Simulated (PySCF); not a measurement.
Isomers of C3H7N. Isolated molecules, 0 K electronic values unless said otherwise. One relaxed conformer stands for each flexible species; it need not be the lowest. Strings in code marks are SMILES.

The HOMO from two functionals at the same geometries (PBE0-D4/def2-TZVP), both in PySCF: PBE-D3(BJ)/def2-TZVP and PBE0-D4/def2-TZVP. 

```tsv
species	PBE-D3(BJ)/def2-TZVP (eV)
`NC1CC1`	-5.43
`C(N=C)C` (C–N–C–C torsion 122°)	-5.84
`C(=N/C)/C`	-5.43
`C=CNC` (C–C–N–C torsion 152°)	-4.62
`C/C=C/N`	-4.56
`C/C=C\N`	-4.59
```

Problem. What does PBE0-D4/def2-TZVP give for each?

Solution. 
- `NC1CC1`: -6.89
- `C(N=C)C` (C–N–C–C torsion 122°): -7.31
- `C(=N/C)/C`: -6.91
- `C=CNC` (C–C–N–C torsion 152°): -5.75
- `C/C=C/N`: -5.70
- `C/C=C\N`: -5.73
Over these rows, drawn at random from the members with no instability flagged (it was tested for open shells, ions and some series alone), PBE minus PBE0-D4: mean +1.31 eV, from +1.13 eV to +1.48 eV.
